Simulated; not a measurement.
AsH2(OEt) (C₂H₇AsO). Charge 0, multiplicity 1. Geometry r2SCAN-D4/def2-SVP.

| atom | x (Å) | y (Å) | z (Å) |
| --- | --- | --- | --- |
| As1 | -0.257 | -2.356 | -0.160 |
| H2 | -0.143 | -2.990 | 1.221 |
| H3 | -1.794 | -2.353 | -0.058 |
| O4 | 0.043 | -0.685 | 0.482 |
| C5 | 0.038 | 0.349 | -0.489 |
| C6 | 0.509 | 1.620 | 0.183 |
| H7 | 0.699 | 0.098 | -1.346 |
| H8 | -0.983 | 0.493 | -0.904 |
| H9 | 0.508 | 2.461 | -0.529 |
| H10 | -0.150 | 1.873 | 1.027 |
| H11 | 1.530 | 1.490 | 0.573 |

LC-ωPBE has ω = 0.4 bohr⁻¹.

Q: Estimate the orbital energies around the gap (eV) with PBE-D4/def2-SVP, revPBE-D4/def2-TZVP, r2SCAN-D4/def2-TZVP, r2SCANh-D4/def2-TZVP, LC-ωPBE/def2-TZVP.

A: 
```json
{"orbital": "HOMO−13", "PBE-D4/def2-SVP": "-41.28", "revPBE-D4/def2-TZVP": "-41.20", "r2SCAN-D4/def2-TZVP": "-42.23", "r2SCANh-D4/def2-TZVP": "-43.88", "LC-ωPBE/def2-TZVP": "-47.09"}
{"orbital": "HOMO−12", "PBE-D4/def2-SVP": "-24.61", "revPBE-D4/def2-TZVP": "-25.03", "r2SCAN-D4/def2-TZVP": "-26.37", "r2SCANh-D4/def2-TZVP": "-27.42", "LC-ωPBE/def2-TZVP": "-30.94"}
{"orbital": "HOMO−11", "PBE-D4/def2-SVP": "-18.27", "revPBE-D4/def2-TZVP": "-18.51", "r2SCAN-D4/def2-TZVP": "-19.48", "r2SCANh-D4/def2-TZVP": "-20.33", "LC-ωPBE/def2-TZVP": "-24.36"}
{"orbital": "HOMO−10", "PBE-D4/def2-SVP": "-15.61", "revPBE-D4/def2-TZVP": "-15.67", "r2SCAN-D4/def2-TZVP": "-16.37", "r2SCANh-D4/def2-TZVP": "-17.09", "LC-ωPBE/def2-TZVP": "-21.18"}
{"orbital": "HOMO−9", "PBE-D4/def2-SVP": "-14.32", "revPBE-D4/def2-TZVP": "-14.52", "r2SCAN-D4/def2-TZVP": "-15.26", "r2SCANh-D4/def2-TZVP": "-15.99", "LC-ωPBE/def2-TZVP": "-19.91"}
{"orbital": "HOMO−8", "PBE-D4/def2-SVP": "-11.44", "revPBE-D4/def2-TZVP": "-11.47", "r2SCAN-D4/def2-TZVP": "-11.98", "r2SCANh-D4/def2-TZVP": "-12.60", "LC-ωPBE/def2-TZVP": "-16.37"}
{"orbital": "HOMO−7", "PBE-D4/def2-SVP": "-11.22", "revPBE-D4/def2-TZVP": "-11.27", "r2SCAN-D4/def2-TZVP": "-11.76", "r2SCANh-D4/def2-TZVP": "-12.36", "LC-ωPBE/def2-TZVP": "-15.96"}
{"orbital": "HOMO−6", "PBE-D4/def2-SVP": "-10.11", "revPBE-D4/def2-TZVP": "-10.17", "r2SCAN-D4/def2-TZVP": "-10.63", "r2SCANh-D4/def2-TZVP": "-11.22", "LC-ωPBE/def2-TZVP": "-14.81"}
{"orbital": "HOMO−5", "PBE-D4/def2-SVP": "-9.14", "revPBE-D4/def2-TZVP": "-9.21", "r2SCAN-D4/def2-TZVP": "-9.63", "r2SCANh-D4/def2-TZVP": "-10.17", "LC-ωPBE/def2-TZVP": "-13.66"}
{"orbital": "HOMO−4", "PBE-D4/def2-SVP": "-8.89", "revPBE-D4/def2-TZVP": "-8.96", "r2SCAN-D4/def2-TZVP": "-9.37", "r2SCANh-D4/def2-TZVP": "-9.92", "LC-ωPBE/def2-TZVP": "-13.38"}
{"orbital": "HOMO−3", "PBE-D4/def2-SVP": "-8.50", "revPBE-D4/def2-TZVP": "-8.55", "r2SCAN-D4/def2-TZVP": "-8.94", "r2SCANh-D4/def2-TZVP": "-9.44", "LC-ωPBE/def2-TZVP": "-12.78"}
{"orbital": "HOMO−2", "PBE-D4/def2-SVP": "-7.71", "revPBE-D4/def2-TZVP": "-7.79", "r2SCAN-D4/def2-TZVP": "-8.16", "r2SCANh-D4/def2-TZVP": "-8.68", "LC-ωPBE/def2-TZVP": "-12.04"}
{"orbital": "HOMO−1", "PBE-D4/def2-SVP": "-6.60", "revPBE-D4/def2-TZVP": "-6.72", "r2SCAN-D4/def2-TZVP": "-7.08", "r2SCANh-D4/def2-TZVP": "-7.61", "LC-ωPBE/def2-TZVP": "-10.93"}
{"orbital": "HOMO", "PBE-D4/def2-SVP": "-5.62", "revPBE-D4/def2-TZVP": "-5.76", "r2SCAN-D4/def2-TZVP": "-6.11", "r2SCANh-D4/def2-TZVP": "-6.61", "LC-ωPBE/def2-TZVP": "-9.78"}
{"orbital": "LUMO", "PBE-D4/def2-SVP": "-1.09", "revPBE-D4/def2-TZVP": "-1.22", "r2SCAN-D4/def2-TZVP": "-1.09", "r2SCANh-D4/def2-TZVP": "-0.76", "LC-ωPBE/def2-TZVP": "1.87"}
{"orbital": "LUMO+1", "PBE-D4/def2-SVP": "0.07", "revPBE-D4/def2-TZVP": "-0.06", "r2SCAN-D4/def2-TZVP": "0.11", "r2SCANh-D4/def2-TZVP": "0.42", "LC-ωPBE/def2-TZVP": "2.92"}
{"orbital": "LUMO+2", "PBE-D4/def2-SVP": "1.00", "revPBE-D4/def2-TZVP": "0.47", "r2SCAN-D4/def2-TZVP": "0.96", "r2SCANh-D4/def2-TZVP": "1.22", "LC-ωPBE/def2-TZVP": "3.36"}
{"orbital": "LUMO+3", "PBE-D4/def2-SVP": "1.48", "revPBE-D4/def2-TZVP": "0.93", "r2SCAN-D4/def2-TZVP": "1.70", "r2SCANh-D4/def2-TZVP": "1.93", "LC-ωPBE/def2-TZVP": "3.78"}
{"orbital": "LUMO+4", "PBE-D4/def2-SVP": "2.47", "revPBE-D4/def2-TZVP": "1.97", "r2SCAN-D4/def2-TZVP": "2.76", "r2SCANh-D4/def2-TZVP": "3.01", "LC-ωPBE/def2-TZVP": "4.85"}
{"orbital": "LUMO+5", "PBE-D4/def2-SVP": "2.63", "revPBE-D4/def2-TZVP": "2.11", "r2SCAN-D4/def2-TZVP": "2.85", "r2SCANh-D4/def2-TZVP": "3.10", "LC-ωPBE/def2-TZVP": "5.04"}
```

Wall-clock times with 11 atoms in the input: PBE-D4/def2-SVP single point, 0.95 s; revPBE-D4/def2-TZVP single point, 1.5 s; LC-wPBE/def2-TZVP single point, 2.1 s; r2SCAN-D4/def2-TZVP single point, 3.4 s; r2SCANh-D4/def2-TZVP single point, 3.7 s. They ran on 4 threads of Arm Neoverse V1. Launch command: `dft run in.yaml --threads 4 --pin off --events-out ev --progress --plain --max-ram 3916MiB`. This isn't a like-for-like benchmark. The hosts were shared, so the times are rough. The program was a development build.
